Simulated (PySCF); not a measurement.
A PySCF script (with the pyscf-properties extension) for the NMR shieldings of SMILES [CH3][Ge@@H]([Cl])[B](Cl)Cl, CH4BCl3Ge, on a GFN2-xTB geometry:

```python
import basis_set_exchange as bse
import numpy as np
from pyscf import gto, dft
from pyscf.prop import nmr

atoms = """
C    -1.566507   -0.388600    0.091817
Ge    0.191448    0.156064   -0.655153
Cl   -0.048338    2.181468   -1.260226
B     1.792018    0.061837    0.648457
Cl    3.189486   -0.823776    0.249724
Cl    1.720003    0.882690    2.138513
H    -2.362243   -0.206424   -0.625116
H    -1.777142    0.189005    0.989024
H    -1.569497   -1.442986    0.351605
H     0.439654   -0.604624   -1.951172
"""
names = dict.fromkeys(["C", "Ge", "Cl", "B", "H"], "pcSseg-1")
basis = {el: gto.basis.parse(bse.get_basis(n, elements=[el], fmt="nwchem")) for el, n in names.items()}
mol = gto.M(atom=atoms, basis=basis, charge=0, verbose=0)
mf = dft.RKS(mol, xc="PBE0")
mf.grids.level = 2
mf.grids.alignment = dft.numint.BLKSIZE   # the property module wants whole blocks of grid points
mf.conv_tol = 1e-9
mf.kernel()

calc = nmr.RKS(mf)   # GIAO
C = mf.mo_coeff
Co = C[:, mf.mo_occ > 0]
resp = mf.gen_response(singlet=True, hermi=2)
def vind(x):   # induced exchange potential for any number of trial vectors
    d = np.einsum("pi,xij,qj->xpq", C, 2 * x.reshape(-1, C.shape[1], Co.shape[1]), Co, optimize=True)
    return np.einsum("xpq,pi,qj->xij", resp(d - d.transpose(0, 2, 1)), C, Co, optimize=True).ravel()
mo1, _ = nmr.rhf.solve_mo1(calc, with_cphf=vind)
sigma = calc.kernel(mo1)
for i, s in enumerate(sigma):   # ppm
    print("%2d %-2s %9.2f" % (i, mol.atom_pure_symbol(i), np.trace(s) / 3))
```

**Question.** What does it print?

**Answer.** 
```
 0 C     182.46
 1 Ge   1366.80
 2 Cl   1023.42
 3 B      29.31
 4 Cl    564.20
 5 Cl    575.87
 6 H      30.80
 7 H      30.74
 8 H      31.35
 9 H      26.32
```

These numbers come from an equivalent density-fitted implementation of the same equations, which agrees with the script to about 0.01 ppm for H and up to a few tenths of a ppm for heavy atoms, so last digits may differ.

Relativistic effects, spin–orbit coupling among them, are left out; they matter for Ge and for the light atoms bonded to it.

Size and cost of the density-fitted run: 167 basis functions, 52 s wall time on 1 thread of an Arm Neoverse N1, shared host; peak memory 0.73 GiB.
